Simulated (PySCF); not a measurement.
## Ionisation energy of Rf⁹⁸⁺ by level of theory

Rf⁹⁸⁺ [He] 2s2 2p2 [2p1/2^2, M_J = 0] → Rf⁹⁹⁺ [He] 2s2 2p1 [2p1/2^1, M_J = 1/2], as a difference of total energies. Calculation: PySCF 2.14, in an uncontracted even-tempered set (16 s from 110 bohr⁻², ratio 2.4; 14 p from 140 bohr⁻², ratio 2.4; 5 d from 460 bohr⁻², ratio 2.6; 4 f from 690 bohr⁻², ratio 2.6); the two-component X2C-1e Hamiltonian. Correlated levels: nothing frozen; the 26 highest virtual spinors dropped. "Screened" scales the spin-orbit matrix elements by Boettger's factors to mimic the two-electron term; Breit and QED terms are absent.

| method | ionisation energy (eV) |
| --- | --- |
| GHF (spin-free) | 37079.4 |
| GMP2 (spin-free) | 37080.2 |
| GHF (screened spin-orbit) | 42751.4 |
| GMP2 (screened spin-orbit) | 42753.7 |

Problem. How much does correlation contribute at GMP2 (screened spin-orbit)?

Solution. 42753.7 − (42751.4) = 2.3 eV, measured against GHF (screened spin-orbit).

For this ion Breit and QED terms and the two-electron picture change, all absent here, outweigh the correlation shift from GHF to GMP2.

The spin-free rows relax to the high-spin LS determinant and lack the spin-orbit shift.

The labels give the starting determinants; with spin-orbit coupling the two ends relaxed to ⟨J²⟩ = 0.00, ⟨L²⟩ = 1.33, ⟨S²⟩ = 1.33 and ⟨J²⟩ = 0.75, ⟨L²⟩ = 2.00, ⟨S²⟩ = 0.75.

For comparison: 42700 ± 500 eV (theoretical estimate listed by NIST; NIST Atomic Spectra Database, ionization energies).
